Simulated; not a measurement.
Geometry (Å), basis def2-TZVPD:
```xyz
1

In     0.00000     0.00000     0.00000
```

Output of a run of the program:

```
Functional definition: B3LYP
integrals: 0.01 GiB planned
454 factors; their error is unknown
mean field: 0.12 GiB planned
mean field evaluation 1: about -5169.4664 eV, gradient 6.9e0 eV
mean field evaluation 2: about -5169.4994 eV, gradient 6.8e0 eV
mean field evaluation 4: about -5169.5587 eV, gradient 2.8e-3 eV
mean field evaluation 8: about -5169.6010 eV, gradient 1.7e-4 eV
mean field -5169.60100060 eV, -189.9793326908 hartree, gradient 6.4e-6 eV, S^2 0.000000; 0 other end points of the search recorded, 0 dependent functions left out
reference -5169.60114823 eV, -189.9793381158 hartree; 10, 10 occupied and 46, 46 virtual orbitals, 454 factors
Total energy: -5169.60114823 eV, -189.9793381158 hartree
```

Problem. Write an input that produces this run.

Solution. This is not unique; one that fits is 
Input:
```yaml
crystal:
  periodic: [false, false, false]
  atoms:
    - {symbol: In, position_ang: [0.00000000, 0.00000000, 0.00000000]}
basis:
  gaussian:
    orbitals: def2-TZVPD
hamiltonian:
  xc: {name: B3LYP}
total_charge: 1
scf: {lower_state_search: full}
```
